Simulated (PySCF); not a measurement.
# Two probes of the same atoms: core binding energy and nuclear shielding

Compound: 1-ethyl-1,4-cyclohexadiene, C8H12.
Numbering: `[CH3:1][CH2:2][C:3]1=[CH:4][CH2:5][CH:6]=[CH:7][CH2:8]1`

Binding energies: PySCF, delta-SCF UKS SCAN, pcX-2 on the ionised atom, pcseg-1 elsewhere, spin-free X2C. Shieldings: GIAO CAM-B3LYP/pcSseg-1, non-relativistic, same geometry.

```
atom  C 1s (eV)
  C1     290.44
  C2     290.49
  C3     289.98
  C4     289.69
  C5     290.57
  C6     289.99
  C7     290.01
  C8     290.55
```

Q: What are the absolute isotropic shieldings of these atoms?

A: 
```tsv
atom	environment	C 1s (eV)	isotropic shielding (ppm)
C4	alkene CH carbon	289.69	53.5
C3	fully substituted alkene carbon	289.98	35.1
C6	alkene CH carbon	289.99	47.5
C7	alkene CH carbon	290.01	47.5
C1	methyl carbon	290.44	167.7
C2	allylic carbon	290.49	146.9
C8	allylic carbon	290.55	153.0
C5	allylic carbon	290.57	152.9
```

Over these 8 sites the two quantities correlate at r = 0.92. By binding energy: C4 < C3 ≈ C6 ≈ C7 < C1 < C2 < C8 ≈ C5. By shielding: C3 < C6 ≈ C7 < C4 < C2 < C5 ≈ C8 < C1.

The structure is a single PBE0-D3(BJ)/def2-SVP conformer in the gas phase; no vibrational or solvent corrections.

Shape of the structure used: `[CH3:1][CH2:2][C:3]1=[CH:4][CH2:5][CH:6]=[CH:7][CH2:8]1`: C1–C2–C3–C4 116°.

Timing: of two timed runs behind this (inputs of 20 atoms), the shorter needed 60 s of wall time and the longer 4.4 min, on one thread (processor not recorded). Among them: CAM-B3LYP/pcSseg-1 NMR shielding, 60 s.
